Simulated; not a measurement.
The titanium ion Ti17+, 5 electrons, occupied as [He] 2s2 2p0.75 3p0.25 (fractional occupations, a model configuration).

Method: Dirac Kohn-Sham, BLYP, spin-unpolarised, spherical densities, finite nucleus; open shells fill j = l - 1/2 first; Fermi nuclear charge, rms radius 3.5921 fm; computed with a radial shooting solver on a logarithmic mesh with Libxc functionals.

Energy parts (hartree):
part                       energy
total                  -613.68030
kinetic                 621.75451
electron-nucleus      -1281.71334
Hartree                  66.11353
exchange-correlation    -19.83500

Orbitals (lengths in bohr, moments of r in powers of bohr; r(max) is where P^2 peaks; r(90%) holds 90 % of the orbital's charge):
| orbital | occ. | eigenvalue (hartree) | r(90%) | r(max) | <r^4> | <r> |
|---|---|---|---|---|---|---|
| 1s1/2 | 2 | -212.3988 | 0.123 | 0.04546 | 0.0001052 | 0.06917 |
| 2s1/2 | 2 | -45.50460 | 0.450 | 0.2523 | 0.01704 | 0.2938 |
| 2p1/2 | 0.75 | -43.56466 | 0.406 | 0.1990 | 0.01127 | 0.2518 |
| 2p3/2 | 0 | -43.27935 | 0.409 | 0.2008 | 0.01157 | 0.2539 |
| 3p1/2 | 0.25 | -18.12299 | 0.979 | 0.6279 | 0.3869 | 0.6634 |
| 3p3/2 | 0 | -18.04697 | 0.983 | 0.6310 | 0.3936 | 0.6665 |

The highest occupied level is 3p1/2 at -493.15 eV. The configuration is held as typed, so some empty levels lie below it. The density falls to 0.001 e/bohr^3 at r = 1.30 bohr. The electron density at the nucleus is 8628 e/bohr^3. Summed over all electrons, <r^2> = 0.3993 bohr^2, which gives a Langevin (diamagnetic) susceptibility term of -0.316 x 10^-6 cm^3/mol.

Run time: the run behind this took 0.04 s of wall time on one thread (processor not recorded).
